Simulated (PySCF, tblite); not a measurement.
Isomers of C5H10FNSi2, one GFN2-xTB conformer each. Single-point energies are computed at PBE0/pcSseg-1 (PySCF, gas phase, no added dispersion term), electronic only.

Question: Rank them by PBE0/pcSseg-1 energy, lowest first (kJ/mol).
A. `[CH3:1][SiH2:2][C@@H:3]([SiH3:4])/[C:5]([C:6]#[N:7])=[CH:8]\[F:9]` with C1–Si2–C3–Si4 -57°, Si2–C3–C5–C6 -73°
B. `[CH3:1][CH2:2][Si@@:3]1([F:4])[CH2:5][SiH2:6][C@H:7]1[C:8]#[N:9]` with C1–C2–Si3–F4 179°
C. `[CH3:1][C@H:2]([SiH3:3])[SiH2:4]/[C:5]([C:6]#[N:7])=[CH:8]\[F:9]` with C1–C2–Si4–C5 -175°, C2–Si4–C5–C6 85°

Answer: B (0.0), A (292.7), C (301.7).

As drawn, the lowest has a four-membered ring and an Si–F bond, which the highest lacks; the highest has a C=C bond outside aromatic rings, which the lowest lacks. Neighbours about 10 kJ/mol apart or less (C[SiH2][C@@H]([SiH3])/C(C#N)=C\F and C[C@H]([SiH3])[SiH2]/C(C#N)=C\F) can change places with a better method, another conformer or zero-point energy. GFN2-xTB itself gives, in the same order: 0.0, 161.9, 171.6. Both levels put the same isomer lowest; measured from each level's own lowest isomer, the values differ by up to 130.8 kJ/mol (C[SiH2][C@@H]([SiH3])/C(C#N)=C\F: 161.9 against 292.7).

Q: Which frontier levels, dipoles and rotational constants go with these structures?

A: 
| SMILES | HOMO (eV, PBE0/pcSseg-1) | LUMO (eV) | dipole (D) | A, B, C (MHz) |
| --- | --- | --- | --- | --- |
| CC[Si@@]1(F)C[SiH2][C@H]1C#N | -8.05 | -0.30 | 3.74 | 1205, 1116, 809.4 |
| C[SiH2][C@@H]([SiH3])/C(C#N)=C\F | -7.54 | -1.38 | 2.13 | 1177, 837.3, 817.1 |
| C[C@H]([SiH3])[SiH2]/C(C#N)=C\F | -8.07 | -1.63 | 2.89 | 1379, 782.4, 638.2 |

Q: What happens when harmonic zero-point energies from GFN2-xTB frequencies are added?

A: 
```json
{"SMILES": "CC[Si@@]1(F)C[SiH2][C@H]1C#N", "ZPE (kJ/mol)": "358.7", "electronic (kJ/mol)": "0.0", "with ZPE (kJ/mol)": "0.0"}
{"SMILES": "C[SiH2][C@@H]([SiH3])/C(C#N)=C\\F", "ZPE (kJ/mol)": "333.3", "electronic (kJ/mol)": "292.7", "with ZPE (kJ/mol)": "267.2"}
{"SMILES": "C[C@H]([SiH3])[SiH2]/C(C#N)=C\\F", "ZPE (kJ/mol)": "335.7", "electronic (kJ/mol)": "301.7", "with ZPE (kJ/mol)": "278.7"}
```

The zero-point energies span 25.4 kJ/mol. The order is unchanged.

Wall times with 19 atoms in the input: PBE0/pcSseg-1 NMR shielding in PySCF (3 runs), 28 to 83 s each. They ran on one thread of AMD EPYC 9R45 or Arm Neoverse N1. The hosts were shared, so the times are rough.
